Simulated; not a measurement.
Results of a calculation; reference values are marked as such.
Species: Po76+. Configuration: [He] 2s2 2p4. Code: a radial shooting solver on a logarithmic mesh with Libxc functionals. Model: Dirac Kohn-Sham, PBE, spin-unpolarised, spherical densities, finite nucleus; open shells fill j = l - 1/2 first; Fermi nuclear charge, rms radius 5.5628 fm.

Unscreened Slater integrals over Kohn-Sham orbitals (eV). Large and small components are both included. Empty in this configuration: 3s1/2.

F0(2p3/2,2p3/2): 411.49
F2(2p3/2,2p3/2): 196.24
F0(2p3/2,2p1/2): 442.10
G2(2p3/2,2p1/2): 188.26
F0(2p3/2,2s1/2): 397.29
G1(2p3/2,2s1/2): 224.18
F0(2p3/2,1s1/2): 559.41
G1(2p3/2,1s1/2): 94.871
F0(2p3/2,3s1/2): 210.27
G1(2p3/2,3s1/2): 22.215
F0(2p1/2,2p1/2): 483.57
F0(2p1/2,2s1/2): 425.29
G1(2p1/2,2s1/2): 214.01
F0(2p1/2,1s1/2): 674.64
G1(2p1/2,1s1/2): 112.70
F0(2p1/2,3s1/2): 216.66
G1(2p1/2,3s1/2): 22.870
F0(2s1/2,2s1/2): 390.83
F0(2s1/2,1s1/2): 569.52
G0(2s1/2,1s1/2): 72.378
F0(2s1/2,3s1/2): 209.05
G0(2s1/2,3s1/2): 20.858
F0(1s1/2,1s1/2): 1675.6
F0(1s1/2,3s1/2): 253.64
G0(1s1/2,3s1/2): 17.881
F0(3s1/2,3s1/2): 161.73

Timing: the run behind this took 0.05 s (wall time) on one thread (processor not recorded).
